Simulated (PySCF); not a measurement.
ThO2(H2O)4: from a saddle point downhill

PySCF 2.14.0, RKS B3LYP, Th Stuttgart RSC 1997 with ECP60, O def2-SVP, H def2-SVP; non-relativistic Hamiltonian with scalar-relativistic core potentials where named; density fitting; no spin-orbit coupling. Relaxed within the symmetry of its start, the geometry (D4h) is

```xyz
15

Th    0.0000    0.0000    0.0000
O     0.0000    0.0000    1.9819
O     0.0000    0.0000   -1.9819
O     2.6495    0.0000    0.0000
H     3.2138    0.0000    0.7843
H     3.2138    0.0000   -0.7843
O     0.0000    2.6495    0.0000
H     0.0000    3.2138    0.7843
H     0.0000    3.2138   -0.7843
O    -2.6495    0.0000    0.0000
H    -3.2138    0.0000    0.7843
H    -3.2138    0.0000   -0.7843
O     0.0000   -2.6495    0.0000
H     0.0000   -3.2138    0.7843
H     0.0000   -3.2138   -0.7843
```

and its lowest harmonic modes are -144, -100, -100, -94, -94, -60 cm⁻¹ (negative: unstable). It was moved along the lowest mode and relaxed again, within the group C4h that the move left.

Where does it end, and how much lower?

In C4h, 0.013 eV lower, after 10 steps:
```xyz
15

Th    0.0000    0.0000    0.0000
O     0.0000    0.0000    1.9808
O     0.0000    0.0000   -1.9808
O     2.6638    0.0347    0.0000
H     3.1587   -0.2446    0.7828
H     3.1587   -0.2446   -0.7828
O    -0.0347    2.6638    0.0000
H     0.2446    3.1587    0.7828
H     0.2446    3.1587   -0.7828
O    -2.6638   -0.0347    0.0000
H    -3.1587    0.2446    0.7828
H    -3.1587    0.2446   -0.7828
O     0.0347   -2.6638    0.0000
H    -0.2446   -3.1587    0.7828
H    -0.2446   -3.1587   -0.7828
```

How do the contacts change?


| contact | saddle (Å) | end (Å) |
| --- | --- | --- |
| Th1–O2 (O) | 1.982 | 1.981 |
| Th1–O3 (O) | 1.982 | 1.981 |
| Th1–O4 (H2O) | 2.650 | 2.664 |
| Th1–O7 (H2O) | 2.650 | 2.664 |
| Th1–O10 (H2O) | 2.650 | 2.664 |
| Th1–O13 (H2O) | 2.650 | 2.664 |


Is the end a minimum?

No, 6 of the modes stay unstable (below −25 cm⁻¹); lowest modes -91, -91, -75, -75, -59, -37 cm⁻¹.

State: singlet.

Time and hardware: 4 timed runs behind this (inputs of 15 atoms) took 2.3 to 3.3 min of wall time each, on 4 threads of Arm Neoverse V2. The hosts were shared with other jobs.
